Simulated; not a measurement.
The nuclear charge of neutral francium is varied continuously with 87 electrons held in [Rn] 7s1. All-electron calculation, scalar-relativistic Kohn-Sham, PBEsol, spin-polarised, spherical densities, finite nucleus; open shells are filled with parallel spins first (spin-orbit coupling, left out, can overturn this in heavy ions); Fermi nuclear charge, rms radius 5.6951 fm. Program: a radial shooting solver on a logarithmic mesh with Libxc functionals. By the Hellmann-Feynman theorem dE/dZ = E(electron-nucleus)/Z, the electronic potential at the nucleus (averaged over a nucleus of fixed radius). The scalar-relativistic energy here is not variational (the density holds large components alone), so the two differ by a part that grows with Z.

Z     E (hartree)  E(electron-nucleus)/Z (hartree)  HOMO  e(HOMO) (eV)  <r> HOMO (bohr)
86.8  -24100.9879                         -697.137    7s        -1.475            5.827
86.9  -24171.5465                         -698.438    7s        -1.918            5.591
87    -24242.2389                         -699.740    7s        -2.384            5.391
87.1  -24313.0651                         -701.042    7s        -2.872            5.218
87.2  -24384.0252                         -702.345    7s        -3.379            5.065
87.3  -24455.1194                         -703.649    7s        -3.905            4.929
87.4  -24526.3477                         -704.955    7s        -4.448            4.806
87.5  -24597.7103                         -706.261    7s        -5.008            4.694
87.6  -24669.2073                         -707.568    7s        -5.584            4.591
87.7  -24740.8388                         -708.877    7s        -6.174            4.496
87.8  -24812.6050                         -710.186    7s        -6.780            4.408
87.9  -24884.5059                         -711.497    7s        -7.399            4.326
88    -24956.5417                         -712.809    7s        -8.033            4.249

The central difference of E at Z = 87 is -707.593 hartree, to compare with the third column; the second derivative is -13.4 hartree.

Time and hardware: 13 timed runs behind this needed 0.32 to 0.35 s of wall time each (median 0.33 s), on one thread (processor not recorded).
